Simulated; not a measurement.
Reactions of `OC1=C(CCl)C1`.

Gas-phase electronic energies from the program, PBE0-D4/def2-TZVP geometries. CBS: MP2 limit from def2 TZ/QZ plus the TZ coupled-cluster correction, frozen cores. This one scheme is used for every species, atoms too. Functionals use def2-TZVPP. Open shells (•) are unrestricted, without spin–orbit coupling. Spin–orbit coupling would lower the free atoms: a little for C, Cl, O. Each species was taken in one conformer, which may not be the lowest.

| reaction | PBE-D4 (kJ/mol) | CCSD(T)/CBS(def2) (kJ/mol) |
| --- | --- | --- |
| `OC1=C(CCl)C1` + NH₃ → `NC1=C(O)C1` + `CCl` | 29 | 37 |
| `OC1=C(CCl)C1` + `C[O][AlH2]` → `[AlH2][O]CCCl` + `OC1=CC1` | 7 | -3 |
| `OC1=C(CCl)C1` + `CCCC` → `CCCCCCl` + `OC1=CC1` | 16 | 6 |
| `OC1=C(CCl)C1` + H₂ → `CC1=C(O)C1` + HCl | -75 | -84 |
| `OC1=C(CCl)C1` → `ClC1=CCOC1` | -133 | -152 |
| `OC1=C(CCl)C1` → 4 C• + Cl• + 5 H• + O• | 4625 | 4426 |
| `OC1=C(CCl)C1` + H–F → `OC1=C(F)C1` + `CCl` | 81 | 95 |

Largest T1 diagnostic: 0.012, for `C[O][AlH2]`.

Wall-clock times of runs on species here: PBE0-D4/def2-TZVP vibrational analysis (11 runs), 0.15 s to 3.5 min each. They ran on 2 to 4 threads of various AMD EPYC, Arm Neoverse and Intel Xeon processors (where recorded). Some shared hosts; development build.
